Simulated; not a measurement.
Geometry optimisation, DFT PBE-D3(BJ), scalar-relativistic, plane waves, PAW.

Input file:

```yaml
accuracy: low
crystal:
  lattice:
    - [6.68, 0.0, 0.0]
    - [-3.34, 5.78505, 0.0]
    - [0.0, 0.0, 14.15]
  atoms:
    - { symbol: Ta, position: [0.0, 0.0, 0.1819788] }
    - { symbol: S, position: [0.3333333, 0.1666667, 0.2932862] }
    - { symbol: S, position: [0.3333333, 0.1666667, 0.0706714] }
    - { symbol: Ta, position: [0.0, 0.5, 0.1819788] }
    - { symbol: S, position: [0.3333333, 0.6666667, 0.2932862] }
    - { symbol: S, position: [0.3333333, 0.6666667, 0.0706714] }
    - { symbol: Ta, position: [0.5, 0.0, 0.1819788] }
    - { symbol: S, position: [0.8333333, 0.1666667, 0.2932862] }
    - { symbol: S, position: [0.8333333, 0.1666667, 0.0706714] }
    - { symbol: Ta, position: [0.5, 0.5, 0.1819788] }
    - { symbol: S, position: [0.8333333, 0.6666667, 0.2932862] }
    - { symbol: S, position: [0.8333333, 0.6666667, 0.0706714] }
    - { symbol: "N", position: [0.1125416, 0.1804721, 0.3625442] }
    - { symbol: O, position: [0.1125416, 0.1804721, 0.4459364] }
basis:
  ecutwfc: 420.0
kpoints:
  mp_grid: { grid: [2, 2, 1] }
hamiltonian:
  xc: pbe
  dispersion: d3bj
scf:
  occupations: { method: fermi_dirac, width: 0.05 }
  lower_state_search: "off"
relax:
  f_tol: 0.08
  max_steps: 25
  adjacent_minimum: "off"
output:
  write_density: true
  write_potential: true
  elf: true
  volumetric_format: npy
```

Launched with:

```bash
$ dft run input.yaml --threads 1 --pin off --max-ram 3072MiB --backend cpu --events-out ev --progress --plain --runs-dir out
```

Problem. Where does it end, and by what steps?

Solution. It converged. Limits of this set-up: coarse k mesh, slab without dipole correction, odd electron count without spin, low accuracy level. After 10 steps the energy has fallen by 1.855 eV; O14 moved furthest, 1.28 Å. Parted: Ta1–N13 (2.76 → 3.57 Å), S2–N13 (1.81 → 2.22 Å).

```tsv
step	energy less start (eV)	largest force component (eV/Å)	accepted
0	0.0000	2.869	yes
1	-0.6994	5.310	yes
2	-1.0780	5.344	yes
3	-1.4904	3.299	yes
4	-1.7170	1.342	yes
5	-1.7931	0.519	yes
6	-1.8343	0.266	yes
7	-1.8481	0.162	yes
8	-1.8474	0.176	no
9	-1.8539	0.104	yes
10	-1.8547	0.033	yes
```

```xyz
14
Lattice="6.6800 0.0000 0.0000 -3.3400 5.7851 0.0000 0.0000 0.0000 14.1500" Properties=species:S:1:pos:R:3
Ta -0.178 0.060 2.507
S 1.593 1.087 3.937
S 1.582 1.062 1.043
Ta -1.764 2.991 2.498
S -0.108 3.953 4.086
S -0.107 3.947 0.920
Ta 3.368 0.042 2.505
S 4.916 1.109 4.100
S 4.942 1.088 0.916
Ta 1.588 3.111 2.496
S 3.281 3.953 4.083
S 3.283 3.950 0.912
N 0.564 0.898 5.896
O 0.718 -0.096 6.441
```

Whether the end is a true minimum wasn't checked by a vibrational analysis.

Time of the run: 64 s on 1 thread of AMD EPYC 9R14 (Zen 4), with other jobs on the host, peak memory 0.76 GiB.
